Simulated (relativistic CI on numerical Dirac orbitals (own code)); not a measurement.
## What each ingredient does to the levels of Lv⁶¹⁺

Base calculation: Dirac-Coulomb-Breit CI, separate exchange-only KLI orbitals for each configuration, model QED, unscaled Slater integrals.

CI space (outside the closed core [Ar] 3d10): 4s2 4p6 4d10 4f9, 4s2 4p6 4d9 4f10, 4s2 4p5 4d10 4f10, 4s2 4p6 4d10 4f7 5s2, 4s 4p6 4d10 4f10, 4p6 4d10 4f11, 4p6 4d10 4f10 5s, 4p6 4d10 4f9 5s2. Levels of other configurations are missing.

Variants: (1) one mean potential for all configurations; (2) only the first 3 configurations. Shifts of the energy above 4s2 4p6 4d10 4f9 4I°_15/2, in cm⁻¹, for the lowest level and the first level of each name with at least 55 % of one term (blank where a level changes its place among those of its configuration and J or its character, or is not in the variant):

```csv
Level,Base,Δ(1),Δ(2)
4s2 4p6 4d10 4f9 4I°_15/2,0,0,0
4s2 4p6 4d10 4f9 2P°_1/2,686765,-94,+47
4s2 4p6 4d10 4f9 4M°_19/2,800467,+230,-57
4s2 4p6 4d10 4f9 4P°_1/2,829449,+190,-51
```

At this charge energies of transitions that change n are usually good to better than 1 %, and those within a shell (Δn = 0) to a few per cent.

Ionisation energy from the two ground configurations alone: base 3967.47 eV.

LS names give the leading component of a level, which can be under half, so a name can repeat, a term be missing and a line seem to break the LS rules.

Timing: 3 timed runs behind this took 0.95 to 1.6 s of wall time each, on one thread (processor not recorded).
